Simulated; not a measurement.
Geometry optimisation, RKS PBE0/STO-3G.

Input:

```yaml
crystal:
  periodic: [false, false, false]
  atoms:
    - { symbol: C, position_ang: [1.2129, -0.8282, 2.1753] }
    - { symbol: B, position_ang: [1.6425, -0.6745, 0.6534] }
    - { symbol: C, position_ang: [0.7767, 0.1768, -0.4114] }
    - { symbol: O, position_ang: [-0.4019, -0.3836, -0.5288] }
    - { symbol: C, position_ang: [-1.2796, 0.3984, -1.3879] }
    - { symbol: O, position_ang: [-1.7153, 1.5627, -0.6761] }
    - { symbol: O, position_ang: [-2.3662, -0.3404, -1.781] }
    - { symbol: H, position_ang: [1.1486, 0.2472, 2.6052] }
    - { symbol: H, position_ang: [1.8878, -1.3843, 2.7814] }
    - { symbol: H, position_ang: [0.1643, -1.2563, 2.224] }
    - { symbol: H, position_ang: [2.6345, -1.2061, 0.3377] }
    - { symbol: H, position_ang: [0.7768, 1.2311, -0.0091] }
    - { symbol: H, position_ang: [1.3011, 0.1709, -1.3852] }
    - { symbol: H, position_ang: [-0.75, 0.7212, -2.2721] }
    - { symbol: H, position_ang: [-2.1745, 2.1081, -1.3364] }
    - { symbol: H, position_ang: [-2.8806, -0.5658, -0.9447] }
basis:
  gaussian: { orbitals: STO-3G }
hamiltonian:
  xc: pbe0
relax:
  f_tol: 0.015
  max_steps: 40
```

Run as:

```bash
$ dft run input.yaml --threads 1 --pin off --max-ram 2048MiB --backend cpu --events-out ev --progress --plain --runs-dir out
```

Task: Where does it end, and by what steps?

Result: The forces met the threshold. Limits of this set-up: minimal basis. After 16 steps the energy has fallen by 1.256 eV; H11 moved furthest, 1.37 Å.

```tsv
step	energy less start (eV)	largest force component (eV/Å)	accepted
0	0.0000	7.741	yes
1	-0.9685	2.438	yes
2	-1.0977	0.668	yes
3	-1.1334	0.527	yes
4	-1.1662	0.595	yes
5	-1.2046	0.306	yes
6	-1.2233	0.303	yes
7	-1.2372	0.403	yes
8	-1.2426	0.316	yes
9	-1.2472	0.187	yes
10	-1.2536	0.089	yes
11	-1.2553	0.059	yes
12	-1.2559	0.040	yes
13	-1.2563	0.028	yes
14	-1.2564	0.033	yes
15	-1.2562	0.059	no
16	-1.2565	0.010	yes
```

```xyz
16
Properties=species:S:1:pos:R:3
C 1.142 -1.103 2.037
B 1.700 -0.259 0.847
C 0.805 0.241 -0.350
O -0.573 -0.246 -0.259
C -1.338 0.336 -1.347
O -1.405 1.774 -1.093
O -2.637 -0.292 -1.353
H 1.099 -0.454 2.927
H 1.813 -1.931 2.299
H 0.134 -1.493 1.858
H 2.833 0.058 0.830
H 0.830 1.354 -0.370
H 1.274 -0.072 -1.311
H -0.891 0.118 -2.358
H -1.886 2.105 -1.929
H -2.924 -0.161 -0.382
```

Whether the end is a true minimum wasn't checked by a vibrational analysis.

Time of the run: 92 s on 1 CPU thread of a shared host.
